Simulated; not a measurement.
The numbers below are computed, except where a source is named.
Dy II, configuration [Kr] 4d10 4f10 5p6 6s1 5f2 (not the ground configuration).

Level of theory: Dirac Kohn-Sham, BP86, spin-unpolarised, spherical densities, finite nucleus; open shells fill j = l - 1/2 first; Fermi nuclear charge, rms radius 5.2218 fm (a radial shooting solver on a logarithmic mesh with Libxc functionals).

Energy parts (eV):
| part | energy |
|---|---|
| total | -331001.26 |
| kinetic | 362997.45 |
| electron-nucleus | -814513.56 |
| Hartree | 127730.16 |
| exchange-correlation | -7215.31 |

Orbitals (lengths in bohr, moments of r in powers of bohr):
\begin{tabular}{lrrr}
orbital & occ. & eigenvalue (eV) & <1/r> \\ \hline
1s1/2 & 2 & -53625.44 & 74.56 \\
2s1/2 & 2 & -8946.774 & 17.86 \\
2p1/2 & 2 & -8511.449 & 17.84 \\
2p3/2 & 4 & -7710.842 & 15.62 \\
3s1/2 & 2 & -2010.761 & 6.526 \\
3p1/2 & 2 & -1820.574 & 6.442 \\
3p3/2 & 4 & -1654.304 & 5.877 \\
3d3/2 & 4 & -1326.996 & 5.759 \\
3d5/2 & 6 & -1290.683 & 5.620 \\
4s1/2 & 2 & -418.2362 & 2.725 \\
4p1/2 & 2 & -343.2066 & 2.616 \\
4p3/2 & 4 & -306.1542 & 2.423 \\
4d3/2 & 4 & -182.5280 & 2.201 \\
4d5/2 & 6 & -175.8267 & 2.153 \\
4f5/2 & 6 & -28.8988 & 1.612 \\
4f7/2 & 4 & -27.9817 & 1.591 \\
5p1/2 & 2 & -52.0989 & 0.9402 \\
5p3/2 & 4 & -46.7741 & 0.8767 \\
5f5/2 & 2 & -3.2567 & 0.2040 \\
5f7/2 & 0 & -3.2469 & 0.2034 \\
6s1/2 & 1 & -16.1385 & 0.4184 \\
\end{tabular}

The highest occupied level is 5f5/2 at -3.257 eV. Summed over all electrons, <r^2> = 124.7 bohr^2, which gives a Langevin (diamagnetic) susceptibility term of -98.8 x 10^-6 cm^3/mol. The density falls to 0.001 e/bohr^3 at r = 5.54 bohr. The electron density at the nucleus is 7.399e+05 e/bohr^3.

Cost: the calculation behind this took 0.18 s of wall time on one thread of Intel Xeon Platinum 8375C. The host was shared with other jobs, which can slow a run.
